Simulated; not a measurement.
The numbers below are computed, except where a source is named.
Te V, configuration [Kr] 4d10 5s1.75 5p0.25 (fractional occupations, a model configuration). Level of theory: Dirac Kohn-Sham, SOGGA, spin-unpolarised, spherical densities, point nucleus; open shells fill j = l - 1/2 first (a radial shooting solver on a logarithmic mesh with Libxc functionals).

Unscreened Slater integrals over Kohn-Sham orbitals (eV). Large and small components are both included. Empty in this configuration: 5p3/2.

| integral | value |
|---|---|
| F0(5p1/2,5p1/2) | 11.729 |
| F0(5p1/2,5s1/2) | 12.352 |
| G1(5p1/2,5s1/2) | 8.4430 |
| F0(5p1/2,4d5/2) | 14.430 |
| G3(5p1/2,4d5/2) | 1.4212 |
| F0(5p1/2,4d3/2) | 14.454 |
| G1(5p1/2,4d3/2) | 1.5022 |
| F0(5p1/2,5p3/2) | 11.551 |
| G2(5p1/2,5p3/2) | 6.2844 |
| F0(5s1/2,5s1/2) | 13.126 |
| F0(5s1/2,4d5/2) | 15.864 |
| G2(5s1/2,4d5/2) | 2.1620 |
| F0(5s1/2,4d3/2) | 15.894 |
| G2(5s1/2,4d3/2) | 2.0962 |
| F0(5s1/2,5p3/2) | 12.135 |
| G1(5s1/2,5p3/2) | 8.0924 |
| F0(4d5/2,4d5/2) | 25.468 |
| F2(4d5/2,4d5/2) | 12.888 |
| F4(4d5/2,4d5/2) | 8.5404 |
| F0(4d5/2,4d3/2) | 25.617 |
| F2(4d5/2,4d3/2) | 12.959 |
| G2(4d5/2,4d3/2) | 12.947 |
| G4(4d5/2,4d3/2) | 8.5808 |
| F0(4d5/2,5p3/2) | 14.061 |
| F2(4d5/2,5p3/2) | 4.2046 |
| G1(4d5/2,5p3/2) | 1.3776 |
| G3(4d5/2,5p3/2) | 1.2906 |
| F0(4d3/2,4d3/2) | 25.769 |
| F2(4d3/2,4d3/2) | 13.034 |
| F0(4d3/2,5p3/2) | 14.083 |
| F2(4d3/2,5p3/2) | 4.1598 |
| G1(4d3/2,5p3/2) | 1.3359 |
| G3(4d3/2,5p3/2) | 1.2596 |
| F0(5p3/2,5p3/2) | 11.385 |
| F2(5p3/2,5p3/2) | 6.2186 |

The run behind this needed 0.25 s of wall time on one thread of Intel Xeon Platinum 8259CL. The host was shared, so the time is rough.
